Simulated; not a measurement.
# What each rung costs, and what it gives

Saddle point of C2H8AlNO, closed shell (C₂H₈AlNO ([CH3][O][Al]([CH3])[NH2]) → C₂H₅AlO ([CH3][Al]1[CH2][O]1) + NH₃ (still joined by a long Al–N bond); bonds formed: Al1–C4, N2–H5; bonds broken: C4–H5; bonds weakened to dative contacts: Al1–N2), PBE0-D4/def2-TZVP structure:

| atom | x (Å) | y (Å) | z (Å) |
| --- | --- | --- | --- |
| Al1 | -0.1097 | 0.1133 | -0.3898 |
| N2 | 1.6158 | -0.3620 | 0.2944 |
| O3 | -0.7790 | -1.3593 | -0.9665 |
| C4 | -0.7671 | -1.5842 | 0.4838 |
| H5 | 0.6660 | -1.0136 | 0.8244 |
| C6 | -0.6355 | 1.9646 | -0.6051 |
| H7 | 2.2689 | -0.9035 | -0.2565 |
| H8 | 2.1177 | 0.2062 | 0.9624 |
| H9 | -0.3734 | -2.5808 | 0.7159 |
| H10 | -1.7704 | -1.5107 | 0.9177 |
| H11 | -0.3326 | 2.3379 | -1.5891 |
| H12 | -1.7209 | 2.0747 | -0.5363 |
| H13 | -0.1797 | 2.6173 | 0.1446 |

Barriers are electronic and count from the start structure reached by relaxing down the imaginary mode.

Program: an electronic-structure code. Basis: as named in each row. Cores are frozen in the correlated methods. B3LYP uses VWN-RPA correlation. Extrapolation: Hartree–Fock as exp(−7.88 √X), correlation as X^−2.97.

Times are rough, for one single point on 8 threads of a shared host (Oxide Virtual Turin-like).

The estimate by CCSD(T) at an estimated basis limit (MP2 extrapolated from triple and quadruple zeta, plus CCSD(T) − MP2 in triple zeta) is 65.00 kcal/mol.

| method | basis | time (s) | barrier (kcal/mol) | method less estimate |
| --- | --- | --- | --- | --- |
| HF | STO-3G | under 1 | 91.14 | 26.14 |
| PBE-D4 | STO-3G | under 1 | 49.00 | -16.01 |
| SPW92 | def2-SVP | under 1 | 48.28 | -16.73 |
| B3LYP-D4 | 6-31G | under 1 | 69.72 | 4.71 |
| PBE0-D4 | def2-SVP | under 1 | 59.41 | -5.59 |
| PBE-D4 | def2-SVP | under 1 | 53.85 | -11.15 |
| SPW92 | def2-TZVPP | 2 | 50.01 | -15.00 |
| PBE-D4 | def2-TZVPP | 2 | 55.06 | -9.94 |
| BLYP-D4 | def2-TZVPP | 2 | 61.22 | -3.78 |
| BHLYP-D4 | def2-TZVPP | 2 | 70.77 | 5.76 |
| PBE0-D4 | def2-TZVPP | 2 | 59.95 | -5.06 |
| wB97M-V | def2-SVP | 2 | 62.24 | -2.77 |
| B3LYP-D4 | def2-TZVPP | 2 | 64.75 | -0.25 |
| r2SCAN-D4 | def2-TZVPP | 2 | 59.07 | -5.94 |
| CAM-B3LYP-D4 | def2-TZVPP | 2 | 66.20 | 1.20 |
| r2SCAN0-D4 | def2-TZVPP | 2 | 62.56 | -2.44 |
| CCSD(T) | def2-SVP | 3 | 66.81 | 1.81 |
| B97M-V | def2-TZVPP | 3 | 63.26 | -1.74 |
| wB97X-V | def2-TZVPP | 4 | 64.42 | -0.59 |
| PBE-QIDH | def2-TZVPP | 4 | 63.49 | -1.51 |
| B2PLYP | def2-TZVPP | 4 | 65.52 | 0.52 |
| wB97M-V | def2-TZVPP | 4 | 63.52 | -1.49 |
| RPA on PBE | def2-TZVPP | 4 | 64.23 | -0.78 |
| MP2 | def2-QZVPP | 11 | 63.91 | -1.10 |
| CCSD(T) | def2-TZVPP | 63 | 65.05 | 0.05 |

All methods are single points on the PBE0-D4 structures.

The T1 diagnostic stays at or below 0.014.

Labels in which every atom is bracketed show which atoms are joined, not bond orders.
